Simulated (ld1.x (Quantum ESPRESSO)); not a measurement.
**Tc PAW: all-electron and pseudo phase curves**

| Property | Result |
| --- | --- |
| Element | technetium (Tc) |
| Generator | ld1.x (Quantum ESPRESSO) 7.5 |
| Type | PAW |
| Functional | Wu–Cohen |
| Relativity | fully relativistic |
| Frozen core | [Kr] |
| Valence charge | 7 |
| Reference configuration | 4d5.5 5s1.5 5p0 |
| Partial waves | 5s (bound): rcut 2.25, rcutus 3.10 bohr; 5s channel at 0.65 Ry: rcut 2.25, rcutus 3.10 bohr; 5p (bound, empty): rcut 1.15, rcutus 1.50 bohr; 5p channel at 4.3 Ry: rcut 1.15, rcutus 1.50 bohr; 4d (bound): rcut 1.20, rcutus 1.60 bohr; 4d channel at 0.35 Ry: rcut 1.20, rcutus 1.60 bohr |
| Local potential | all-electron potential smoothed inside 2.40 bohr (lloc = -2) |
| Core correction | a·sin(br)/r model core, default radius (core density twice the valence density) |
| Augmentation charge | PSQ, inside the norm-conserving radii |

Open shells are filled in proportion to 2j + 1 (rel_dist='average').

The phase is arctan(r·u′/u) with u = r·R(r), unwrapped; energies in Ry, scanned from -2 to 5 Ry. A pole is an energy at which the radial function vanishes at the test radius. The pseudo phase is shifted by a multiple of π to meet the all-electron one at the reference energy, and phase errors are pseudo minus all-electron; the curves can meet again beyond the range given. Levels narrower than the energy grid can be missing from the lists of poles.

```tsv
channel	radius (bohr)	reference energy (Ry)	poles, all-electron	poles, pseudo	unbroken range about the reference energy with phases within 0.05 rad	phase error 1 Ry above the reference energy (rad)
s	3.35	-0.34	0.65	0.65, 3.31	below 2.3	-0.000
p1/2	3.35	-0.09	1.41	1.41	the whole range	+0.000
p3/2	3.35	-0.08	1.50	1.50	the whole range	+0.000
d3/2	3.35	-0.42	-0.29, 3.08	-0.29, 3.08	the whole range	+0.000
d5/2	3.35	-0.40	-0.27, 3.10	-0.27, 3.11	the whole range	+0.000
```

The ghost test of this file was not conclusive.

Phases in the d5/2 channel:

```
E (Ry)  all-electron  pseudo
 -2.00         1.357   1.357
 -1.76         1.342   1.342
 -1.52         1.322   1.322
 -1.28         1.294   1.294
 -1.04         1.251   1.251
 -0.80         1.162   1.162
 -0.56         0.753   0.753
 -0.32        -1.467  -1.467
 -0.08        -1.732  -1.732
  0.16        -1.838  -1.838
  0.40        -1.937  -1.937
  0.64        -2.074  -2.074
  0.88        -2.325  -2.325
  1.12        -2.879  -2.879
  1.36        -3.703  -3.702
  1.60        -4.181  -4.180
  1.84        -4.396  -4.396
  2.08        -4.511  -4.511
  2.32        -4.583  -4.583
  2.56        -4.634  -4.634
  2.80        -4.673  -4.672
  3.04        -4.705  -4.704
  3.28        -4.733  -4.732
  3.52        -4.760  -4.758
  3.76        -4.786  -4.785
  4.00        -4.815  -4.813
  4.24        -4.849  -4.845
  4.48        -4.891  -4.886
  4.72        -4.950  -4.941
  4.96        -5.043  -5.024
```

Timing: the run behind this took 1.6 s of wall time on one thread (processor not recorded).
